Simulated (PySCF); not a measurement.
Electron correlation in O (oxygen, neutral)

[He] 2s1 2p5, high-spin 3P determinant (an excited configuration). All numbers are calculated (PySCF 2.14, the spin-free X2C one-electron Hamiltonian (Gaussian nucleus), in dyall-v3z with one added diffuse shell each of s, p, d type (15s9p3d1f, 64 functions)). Frozen: 1s2; 6 electrons correlated; the 14 highest virtual orbitals of each spin left out.

```csv
level,correlation energy (mhartree)
CCSD,-211.27
(T),-15.62
CCSD(T),-226.89
```

Diagnostics: T1 = 0.024, D1 = 0.0608, largest double amplitude 0.208.

**Question.** Is a single reference adequate?

**Answer.** Not fully. A double-excitation amplitude exceeds 0.15, a sign of near-degeneracy.
